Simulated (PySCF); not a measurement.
Cost of one run: shielding job, `C=C/C(C=C(F)F)=C\CC`.

Method: GIAO PBE0/pcSseg-1 NMR shielding, non-relativistic, gas phase (PySCF 2.14.0, density-fitted response routines). Geometry: GFN2-xTB. Work: shieldings, charges and field gradients, density and orbital grids written, density fitting. The command runs a driver script over a list of jobs; the input below is this job's line of settings and its coordinates in Å.

Command:
```bash
OMP_NUM_THREADS=1 python probes_run.py task.json out
```

Input:
```
{"job": {"kind": "nmr", "xc": "PBE0", "basis": "pcSseg-1"}, "charge": 0, "multiplicity": 1}
C     -2.141692     1.455498    -0.434104
C     -0.910105     0.981702    -0.542700
C     -0.475669    -0.316560    -0.008781
C     -1.340141    -1.479100    -0.187400
C     -2.249204    -1.654933    -1.133817
F     -2.981623    -2.765559    -1.243728
F     -2.578971    -0.825811    -2.116649
C      0.684621    -0.474283     0.646568
C      1.700473     0.586423     0.912160
C      2.954555     0.355059     0.064566
H     -2.925664     0.904650     0.058881
H     -2.412778     2.418727    -0.829564
H     -0.146220     1.576426    -1.024340
H     -1.198953    -2.311549     0.486404
H      0.951829    -1.460167     1.005543
H      1.978777     0.551013     1.968983
H      1.292072     1.575375     0.706042
H      2.706003     0.387128    -0.993885
H      3.696088     1.123244     0.269875
H      3.391454    -0.616605     0.284426
```

Hardware: Arm Neoverse V2, one thread, on a shared host. PySCF's memory limit was set to 1040 MB.

The basis has 220 functions.

Task: Which is nearest to the wall time?
A. 46 min
B. 46 s
C. 5.8 s
D. 6.2 min

Result: B. The run took 46 s. The SCF took 14 cycles.

Task: How much memory does it need at the peak?

Result: About 1.0 GiB. Peak memory is the resident size of the whole Python process, interpreter and libraries included.

The SCF part of the output:
```
coarse grid: 17064 points
cycle   1  E = -509.6711172454  dE =  1.439e+00  |g| = 7.588e-01  |ddm| = 4.079e+00
cycle   2  E = -509.5309716649  dE =  1.401e-01  |g| = 1.133e+00  |ddm| = 1.297e+00
cycle   3  E = -509.7879356333  dE = -2.570e-01  |g| = 1.422e-01  |ddm| = 8.807e-01
cycle   4  E = -509.7921933629  dE = -4.258e-03  |g| = 7.086e-02  |ddm| = 2.170e-01
cycle   5  E = -509.7933991170  dE = -1.206e-03  |g| = 1.969e-02  |ddm| = 7.628e-02
cycle   6  E = -509.7934858108  dE = -8.669e-05  |g| = 4.584e-03  |ddm| = 1.846e-02
cycle   7  E = -509.7934906484  dE = -4.838e-06  |g| = 1.506e-03  |ddm| = 5.140e-03
final grid: 166592 points
cycle   8  E = -509.8670362323  dE = -5.942e-05  |g| = 8.758e-03  |ddm| = 4.047e-02
cycle   9  E = -509.8670297926  dE =  6.440e-06  |g| = 1.050e-02  |ddm| = 1.689e-02
cycle  10  E = -509.8670551792  dE = -2.539e-05  |g| = 1.650e-03  |ddm| = 9.586e-03
cycle  11  E = -509.8670557271  dE = -5.479e-07  |g| = 3.857e-04  |ddm| = 1.578e-03
cycle  12  E = -509.8670557600  dE = -3.294e-08  |g| = 1.587e-04  |ddm| = 4.500e-04
cycle  13  E = -509.8670557656  dE = -5.549e-09  |g| = 3.600e-05  |ddm| = 1.680e-04
cycle  14  E = -509.8670557658  dE = -2.823e-10  |g| = 1.080e-05  |ddm| = 4.111e-05
converged SCF energy = -509.8670557658
```

On the final grid dE counts from the start density on that grid.

The host was shared with other jobs, so the times are rough.
